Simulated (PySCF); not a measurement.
Core binding energy against partial charge

Compound: CH9B6N.
Cartesian coordinates in Å at the PBE0-D3(BJ)/def2-SVP level; atoms count from 1:
```xyz
17
CH9B6N angstrom
B     -1.0013   -1.2549   -0.1185
B     -1.2072    0.1839    0.8433
B      0.8868    0.5640   -1.0357
B      0.0074    1.3953    0.2965
B      0.4337   -0.2966    0.4307
B      0.2163   -1.0357   -1.2083
H     -1.4672   -2.2496    0.3610
H     -1.7931    0.2896    1.8814
H      1.9317    0.9674   -1.4578
H      0.4230    2.3138    0.9394
C      1.4597   -0.7942    1.4744
N      2.2292   -1.1741    2.2533
H      0.9221   -1.8210   -1.7753
H     -1.9362   -0.2939   -0.1741
H     -1.3002    1.4450    0.2875
H      0.1022    1.6972   -0.9734
H      0.0647    0.0631   -1.9638
```

Binding energies: delta-SCF UKS SCAN, pcX-2 on the ionised atom, pcseg-1 elsewhere, spin-free X2C (PySCF). Charges: PBE0/pcSseg-1 ground-state density, for the ionised atom.

```csv
atom,environment,B 1s (eV),Mulliken (e),IAO (e),Hirshfeld (e),ESP (e)
B1,boron bonded to 3 B and 2 H,195.46,-0.183,-0.198,-0.017,-0.262
B5,boron bonded to 5 B and C,196.32,+0.003,-0.079,+0.014,+0.516
B4,boron bonded to 3 B and 3 H,196.78,-0.192,-0.197,+0.033,-0.362
B2,boron bonded to 3 B and 3 H,196.89,-0.143,-0.114,+0.054,-0.305
```

Give the correlation coefficient and slope of binding energy on charge for each scheme.

Hirshfeld: r = 0.97, slope 21.1 eV per e; IAO: r = 0.34, slope 3.7 eV per e; Mulliken: r = 0.05, slope 0.4 eV per e; ESP: r = -0.12, slope -0.2 eV per e. Hirshfeld charges have the highest r, on only 4 points.

The point-charge model writes a binding energy as kq + V + constant, with V the potential of the other atoms' charges at the site. What does it give with the Hirshfeld charges?

V = Σ 14.40 eV Å × q/r over all other atoms: +0.62 eV at B1, +0.42 eV at B5, +1.10 eV at B4, +0.56 eV at B2. Fitting binding energy − V to q gives k = 19.1 eV per e and leaves an rms residual of 0.22 eV, against 0.14 eV for the fit on q alone. The model has no term for differences in relaxation between sites.

Isolated species at its PBE0-D3(BJ)/def2-SVP geometry, gas phase.

Run times: of two timed runs behind this (inputs of 17 atoms), the shorter took 38 s of wall time and the longer 78 s, on one thread of Intel Xeon Platinum 8488C. Among them: PBE0/pcSseg-1 NMR shielding, 38 s. The hosts were shared, so the times are rough.
